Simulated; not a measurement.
A set of 12 reactions (hydrogenolysis), with CCSD(T)/CBS values in kJ/mol:

```csv
reaction,ΔE
`OCC(O)CF` + H₂ → `CC(O)CO` + H–F,-111.9
`[F][Al]1[CH2][SiH2]1` + H₂ → `[CH2]1[AlH][SiH2]1` + H–F,157.8
`O[Si](O)(O)[O][GaH2]` + H₂ → `[GaH3]` + `O[Si](O)(O)O`,83.2
`CO[SiH2]N[SiH2]F` + H₂ → `F[SiH2]N[SiH3]` + CH₃OH,89.1
`NB1O[SiH]1F` + H₂ → `F[SiH]1BO1` + NH₃,91.5
`N=C=N[SiH2][GaH2]` + H₂ → `[SiH3][GaH2]` + `N=C=N`,49.7
`OB([SiH3])CF` + H₂ → `CB(O)[SiH3]` + H–F,-125.8
`O=C=[N][Ge]([F])([Cl])[Cl]` + H₂ → `O=C=[N][GeH]([F])[Cl]` + HCl,41.1
`C[N](C)[In]([CH3])[O][SiH3]` + H₂ → `[CH3][InH][O][SiH3]` + `CNC`,-0.2
`ClC1BCC1` + H₂ → `B1CCC1` + HCl,-80.6
`C[CH2][Mg][CH2]C` + H₂ → `C[CH2][Mg][CH3]` + CH₄,-92.6
`[F][GeH]([Cl])[Br]` + H₂ → `[F][GeH2][Cl]` + HBr,59.6
```

Computed with an electronic-structure code on PBE0-D4/def2-TZVP structures; ΔE is electronic, products minus reactants. CCSD(T)/CBS is the MP2 limit (def2-TZVPP, def2-QZVPP) plus CCSD(T) − MP2 in def2-TZVPP, frozen cores. This one scheme is used for every species. Functionals use def2-TZVPP. B3LYP here is the variant with VWN-RPA as its local correlation; programs differ in this. Elements past krypton have def2 core potentials. For Br, Ga, Ge, In, Mg outer-core shells are correlated without core-valence functions, which leaves a few kJ/mol of doubt a bond. Scalar relativity is left out up to krypton. Each species was taken in one conformer, which may not be the lowest. Close contacts that the SMILES don't draw, and that count in the energies: Ga···O 2.20 Å in `O[Si](O)(O)[O][GaH2]`; B···Cl 2.26 Å in `ClC1BCC1`.

**Question.** Give the mean, mean absolute and largest difference (level minus CCSD(T)/CBS, kJ/mol) for: PBE-D4, r2SCAN-D4, B3LYP-D4, ωB97X-V, ωB97M-V, B2PLYP, r2SCAN, HF/def2-TZVPP, MP2/def2-TZVPP, CCSD(T)/def2-TZVPP, HF/def2-QZVPP, MP2/def2-QZVPP, HF/CBS(def2), MP2/CBS(def2). (Best estimate.)

**Answer.** Computed: 
| level | mean | mean absolute | largest |
| --- | --- | --- | --- |
| PBE-D4 | 1.3 | 7.2 | 12.9 |
| r2SCAN-D4 | 4.0 | 6.5 | 14.2 |
| B3LYP-D4 | 1.9 | 5.8 | 14.1 |
| ωB97X-V | -0.1 | 5.6 | -15.9 |
| ωB97M-V | 0.1 | 5.0 | -16.4 |
| B2PLYP | -1.7 | 5.5 | -15.1 |
| r2SCAN | 2.6 | 6.3 | -15.3 |
| HF/def2-TZVPP | -13.4 | 16.1 | -45.8 |
| MP2/def2-TZVPP | 4.1 | 5.4 | 9.1 |
| CCSD(T)/def2-TZVPP | -0.8 | 2.2 | -6.0 |
| HF/def2-QZVPP | -13.4 | 16.0 | -45.1 |
| MP2/def2-QZVPP | 4.6 | 6.5 | 11.8 |
| HF/CBS(def2) | -13.5 | 15.9 | -45.1 |
| MP2/CBS(def2) | 4.9 | 7.3 | 13.2 |

The largest T1 diagnostic in the set is 0.017, for `N=C=N` (customary mark 0.02).

CCSD(T)/CBS is a level of theory with its own doubt, and the functionals carry their triple-zeta basis error, so these figures describe this set and don't rank the functionals.

Wall-clock times of runs on species here (2 to 19 atoms): PBE-D4/def2-TZVPP single point (34 runs), 0.1 to 25 s each on 2 to 4 threads, plus one NVIDIA H100 GPU for 5 of the runs; wB97X-V/def2-TZVPP single point (34 runs), 0.15 to 15 s each on 2 to 4 threads, plus one NVIDIA H100 GPU for 5 of the runs; CCSD(T)/def2-QZVPP single point (11 runs), 0.15 to 87 s each on 2 to 4 threads, plus one NVIDIA H100 GPU for 2 of the runs; PBE0-D4/def2-TZVP vibrational analysis (28 runs), 0.15 s to 4.1 min each on 2 to 4 threads, plus one NVIDIA H100 GPU for 5 of the runs. They ran on various AMD EPYC, Arm Neoverse and Intel Xeon processors (where recorded). Some hosts and some GPUs were shared, so the times are rough. The program was a development build.
